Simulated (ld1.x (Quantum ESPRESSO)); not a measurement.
## Plane-wave convergence, TM potential for U (Z = 92)

* Element: uranium (U)
* Generator: ld1.x (Quantum ESPRESSO) 7.5
* Type: norm-conserving Troullier–Martins (Kleinman–Bylander form)
* Functional: PBE
* Relativity: fully relativistic
* Frozen core: [Rn]
* Valence charge: 6
* Reference configuration: 5f3 6d1 7s2 7p0
* Partial waves: 7s (bound): rc 2.75 bohr; 7p (bound, empty): rc 3.20 bohr; 6d (bound): rc 2.35 bohr; 5f (bound): rc 1.05 bohr
* Local potential: the f channel
* Core correction: Bessel-smoothed model core inside 0.95 bohr

Open shells are filled in proportion to 2j + 1 (rel_dist='average').

The pseudo-atom Hamiltonian at the reference potential is diagonalised in spherical Bessel functions j_l(qr) that vanish at 20 bohr, with q² up to the cutoff. All-electron valence levels (Ry): 7s -0.3118, 7p1/2 -0.1170, 7p3/2 -0.0753, 6d3/2 -0.1937, 6d5/2 -0.1576, 5f5/2 -0.2717, 5f7/2 -0.2108.

Task: How do the lowest levels (Ry) of each channel move with the cutoff, and are there ghosts?

Result:

| cutoff (Ry) | s #1 | s #2 | s #3 | p1/2 #1 | p1/2 #2 | p1/2 #3 | p1/2 #4 | p3/2 #1 | p3/2 #2 | p3/2 #3 | d3/2 #1 | d3/2 #2 | d5/2 #1 | d5/2 #2 | f5/2 #1 | f7/2 #1 | f7/2 #2 | Σ f·Δε (mRy) |
| --- | --- | --- | --- | --- | --- | --- | --- | --- | --- | --- | --- | --- | --- | --- | --- | --- | --- | --- |
| 8 | -9.7877 | -0.3067 | -0.0014 | -1.8938 | -0.1088 | 0.0416 | 0.1688 | -0.4128 | -0.0623 | 0.0211 | -0.1889 | 0.0470 | -0.1552 | 0.0494 | 0.0931 | 0.0931 | 0.1984 | 1000.8 |
| 21 | -20.0295 | -1.8861 | -0.3113 | -8.7754 | -0.1169 | 0.0399 | 0.1653 | -2.8530 | -0.2370 | -0.0631 | -0.1935 | 0.0467 | -0.1575 | 0.0492 | 0.0928 | 0.0928 | 0.1952 | 987.5 |
| 45 | -27.2492 | -4.9728 | -0.3117 | -15.9679 | -0.9515 | -0.1170 | 0.0404 | -6.8016 | -1.0543 | -0.0752 | -0.4945 | -0.1937 | -1.1615 | -0.1576 | 0.0809 | 0.0809 | 0.1061 | 951.0 |
| 70 | -29.0296 | -6.5060 | -0.3118 | -18.2889 | -1.6833 | -0.1170 | 0.0403 | -8.7513 | -1.4041 | -0.0752 | -3.1567 | -0.1937 | -3.7595 | -0.1576 | -0.1081 | -0.1081 | 0.0941 | 383.6 |
| 120 | -29.3588 | -7.1517 | -0.3118 | -19.0630 | -2.0774 | -0.1170 | 0.0403 | -9.6547 | -1.5712 | -0.0752 | -4.2450 | -0.1937 | -4.8065 | -0.1576 | -0.2253 | -0.2253 | 0.0938 | 32.2 |
| 230 | -29.3640 | -7.1875 | -0.3118 | -19.0813 | -2.1021 | -0.1170 | 0.0403 | -9.6935 | -1.5812 | -0.0752 | -4.3207 | -0.1937 | -4.8782 | -0.1576 | -0.2360 | -0.2360 | 0.0938 | 0.1 |
| 400 | -29.3646 | -7.1883 | -0.3118 | -19.0819 | -2.1025 | -0.1170 | 0.0403 | -9.6943 | -1.5813 | -0.0752 | -4.3213 | -0.1937 | -4.8787 | -0.1576 | -0.2360 | -0.2360 | 0.0938 | 0.0 |

Result: ghost states, extra bound levels that the all-electron valence spectrum of the same l lacks: s at -399.5 eV, p1/2 at -259.6 eV, p3/2 at -131.9 eV, s at -97.8 eV, d5/2 at -66.4 eV and 3 more (a true bound ghost makes a file unfit for plane-wave use); 10 mRy is reached at 160 Ry and 1 mRy at 180 Ry.

Note: ghost states, extra bound levels that the all-electron valence spectrum of the same l lacks: s at -399.5 eV, p1/2 at -259.6 eV, p3/2 at -131.9 eV, s at -97.8 eV, d5/2 at -66.4 eV and 3 more. A true bound ghost makes a file unfit for plane-wave use. The potential misses its own reference levels by up to 0.5 eV. 1 of 7 tests not solved or not reliable.

Cost: the calculation behind this needed 3.2 s of wall time on one thread (processor not recorded).
